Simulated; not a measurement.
Db+, 104 electrons, occupied as [Rn] 5f14 6d2 7s2 (the NIST ground configuration). Method: non-relativistic Kohn-Sham, TPSS, spin-unpolarised, spherical densities, point nucleus; meta-GGA in the generalised Kohn-Sham scheme; relativity is left out, which matters for an element this heavy; computed with a radial shooting solver on a logarithmic mesh with Libxc functionals.

Unscreened Slater integrals over Kohn-Sham orbitals (eV). Empty in this configuration: 7p.

\begin{tabular}{lr}
integral & value \\ \hline
F0(7s,7s) & 6.9855 \\
F0(7s,6d) & 8.1859 \\
G2(7s,6d) & 1.8738 \\
F0(7s,6p) & 8.6114 \\
G1(7s,6p) & 0.57889 \\
F0(7s,5f) & 9.0110 \\
G3(7s,5f) & 0.29461 \\
F0(7s,7p) & 6.2900 \\
G1(7s,7p) & 4.1304 \\
F0(6d,6d) & 11.581 \\
F2(6d,6d) & 6.0997 \\
F4(6d,6d) & 4.0456 \\
F0(6d,6p) & 13.285 \\
F2(6d,6p) & 6.6153 \\
G1(6d,6p) & 7.7967 \\
G3(6d,6p) & 4.8615 \\
F0(6d,5f) & 14.671 \\
F2(6d,5f) & 4.0728 \\
F4(6d,5f) & 1.9790 \\
G1(6d,5f) & 1.4698 \\
G3(6d,5f) & 1.2730 \\
G5(6d,5f) & 1.0101 \\
F0(6d,7p) & 7.0278 \\
F2(6d,7p) & 2.4166 \\
G1(6d,7p) & 1.1581 \\
G3(6d,7p) & 0.93007 \\
F0(6p,6p) & 16.218 \\
F2(6p,6p) & 8.9160 \\
F0(6p,5f) & 19.329 \\
F2(6p,5f) & 7.2402 \\
G2(6p,5f) & 3.2716 \\
G4(6p,5f) & 2.6165 \\
F0(6p,7p) & 7.2947 \\
F2(6p,7p) & 1.7013 \\
G0(6p,7p) & 0.28441 \\
G2(6p,7p) & 0.39691 \\
F0(5f,5f) & 29.127 \\
F2(5f,5f) & 14.730 \\
F4(5f,5f) & 9.7494 \\
F6(5f,5f) & 7.2143 \\
F0(5f,7p) & 7.5617 \\
F2(5f,7p) & 0.91775 \\
G2(5f,7p) & 0.21667 \\
G4(5f,7p) & 0.19467 \\
F0(7p,7p) & 5.8020 \\
F2(7p,7p) & 3.1986 \\
\end{tabular}

Derived for the open shells (J is the average intra-shell exchange parameter used in DFT+U). 6d: Racah B = F2/49 - 5 F4/441 = 0.07861 eV, C = 35 F4/441 = 0.3211 eV, C/B = 4.08, F4/F2 = 0.663, J = (F2 + F4)/14 = 0.7247 eV.

Run time: the calculation behind this took 0.24 s of wall time on one thread (processor not recorded).
